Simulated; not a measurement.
All-electron atom: Cl I in [Ne] 3s2 3p5 (the NIST ground configuration). Method: Dirac Kohn-Sham, PBE, spin-unpolarised, spherical densities, point nucleus; open shells fill j = l - 1/2 first; computed with a radial shooting solver on a logarithmic mesh with Libxc functionals.

Radial electron density D(r) = 4 pi r^2 rho(r):

r (bohr),D(r) (e/bohr)
0.004259,0.6651
0.004802,0.8284
0.005415,1.030
0.006154,1.294
0.006938,1.599
0.007823,1.969
0.008821,2.415
0.01002,2.988
0.0113,3.631
0.01274,4.387
0.01448,5.331
0.01633,6.354
0.01841,7.513
0.02076,8.805
0.0236,10.31
0.0266,11.82
0.03,13.39
0.03382,14.94
0.03844,16.50
0.04334,17.79
0.04887,18.80
0.0551,19.46
0.06262,19.67
0.0706,19.38
0.07961,18.64
0.09048,17.45
0.102,16.13
0.115,14.85
0.1297,13.84
0.1474,13.32
0.1662,13.52
0.1874,14.37
0.2113,15.73
0.2401,17.39
0.2707,18.70
0.3052,19.36
0.3469,19.01
0.3911,17.57
0.441,15.22
0.4972,12.30
0.5651,9.113
0.6372,6.567
0.7184,4.784
0.81,3.866
0.9206,3.701
1.038,4.004
1.17,4.395
1.32,4.599
1.5,4.447
1.691,3.961
1.907,3.252
2.167,2.413
2.443,1.681
2.755,1.084
3.106,0.6462
3.53,0.3412
3.98,0.1720
4.488,0.07894
5.06,0.03254
5.751,0.01103
6.484,0.003456

D(r) has 3 maxima, at r = 0.0616, 0.313, 1.34 bohr, and minima at 0.151, 0.892 bohr, inside which lie 2.17, 10.36 electrons.

Cost: the calculation behind this needed 0.07 s on one thread (processor not recorded).
